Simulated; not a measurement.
Values are calculated unless marked as measured or tabulated.
Neutral copernicium inside a hard spherical wall (all orbitals vanish at R), configuration held at [Rn] 5f14 6d10 7s2 and not refilled when levels cross. Code: a radial shooting solver on a logarithmic mesh with Libxc functionals. Model: scalar-relativistic Kohn-Sham, PBE, spin-polarised, spherical densities, finite nucleus; Fermi nuclear charge, rms radius 6.07 fm (estimated from 0.836 A^(1/3) + 0.57 fm). Eigenvalues in eV for spin up, with the zero of energy where the potential of the charges vanishes at infinity; a dash marks a level that is unbound or too diffuse for the functional's potential to be trusted. A positive occupied level is held by the wall or, in an anion where self-interaction has pushed it up, behind a barrier. The pressure on the wall is -dE/dV.

R (bohr) = free: E (hartree) -46909.0737; kinetic (hartree) 62071.089; e(5f) -72.549; e(6p) -61.140; e(7s) -9.266; e(6d) -8.090; e(7p, empty) -; e(7d, empty) -; pressure (GPa) 0
R (bohr) = 12: E (hartree) -46909.0737; kinetic (hartree) 62071.089; e(5f) -72.549; e(6p) -61.140; e(7s) -9.266; e(6d) -8.090; e(7p, empty) -0.803; e(7d, empty) 2.239; pressure (GPa) < 0.0001
R (bohr) = 7: E (hartree) -46909.0710; kinetic (hartree) 62071.121; e(5f) -72.419; e(6p) -61.014; e(7s) -9.157; e(6d) -7.975; e(7p, empty) 0.072; e(7d, empty) 6.718; pressure (GPa) 0.206
R (bohr) = 6: E (hartree) -46909.0603; kinetic (hartree) 62071.221; e(5f) -72.082; e(6p) -60.689; e(7s) -8.867; e(6d) -7.682; e(7p, empty) 1.089; e(7d, empty) 9.913; pressure (GPa) 1.40
R (bohr) = 4: E (hartree) -46908.7081; kinetic (hartree) 62073.455; e(5f) -67.142; e(6p) -56.112; e(7s) -4.104; e(6d) -3.497; e(7p, empty) 10.899; e(7d, empty) 30.895; pressure (GPa) 92.7
R (bohr) = 3: E (hartree) -46906.7872; kinetic (hartree) 62083.009; e(5f) -54.168; e(6p) -44.846; e(7s) 11.772; e(6d) 8.094; e(7p, empty) 37.551; e(7d, empty) 73.850; pressure (GPa) 1160
R (bohr) = 2: E (hartree) -46888.1025; kinetic (hartree) 62162.741; e(5f) -2.714; e(6p) 1.002; e(7s) 110.78; e(6d) 66.468; e(7p, empty) 178.34; e(7d, empty) 255.17; pressure (GPa) 31400

Cost: 7 timed runs behind this took 0.33 to 0.38 s of wall time each (median 0.34 s), on one thread (processor not recorded).
